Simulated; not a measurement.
Reactions of BrHOSi (`O[Si]Br`).

Isolated molecules relaxed with PBE0-D4/def2-TZVP; ΔE leaves out vibrations. CCSD(T)/CBS adds triple-zeta CCSD(T) − MP2 to the extrapolated MP2 energy (def2 sets, frozen cores). This one scheme is used for every species, atoms too. No spin–orbit coupling; open shells (•) take unrestricted orbitals. Spin–orbit coupling would lower the free atoms: a little for O, Si; clearly for Br. Bonds to Br are less sure, by a few kJ/mol each and by 10 to 20 or more in all where they break to atoms, as the def2 sets lack core-valence functions. Scalar relativity is left out up to krypton. One conformer a species, not always the lowest.

(1) Order these by ΔE at CCSD(T)/CBS, lowest first. (Best estimate.)
A. `O[Si]Br` → Br• + H• + O• + Si•
B. `O[Si]Br` + H₂S → `O[Si]S` + HBr
C. `O[Si]Br` + CH₃SH → `CS[Si]O` + HBr
D. `O[Si]Br` + NH₃ → `N[Si]Br` + H₂O
E. `O[Si]Br` + CH₃OH → `CO[Si]O` + HBr
F. `O[Si]Br` + `O[SiH3]` → `[SiH3]O[Si]Br` + H₂O
G. `O[Si]Br` + H₂ → `O[SiH]` + HBr

Largest T1 diagnostic: 0.016, for `O[SiH]`.

## Answers

(1) F (-17.0 kJ/mol), E (-7.2 kJ/mol), D (+28.5 kJ/mol), C (+36.8 kJ/mol), B (+50.0 kJ/mol), G (+140.7 kJ/mol), A (+1361.3 kJ/mol).

Wall times of runs on species here (2 to 8 atoms): PBE0-D4/def2-TZVP relaxation (15 runs), 0.15 to 75 s each; PBE0-D4/def2-TZVP vibrational analysis (14 runs), 0.15 s to 2.8 min each. They ran on 2 to 4 threads of various AMD EPYC, Arm Neoverse and Intel Xeon processors (where recorded). Some hosts were shared with other jobs. The program was a development build.
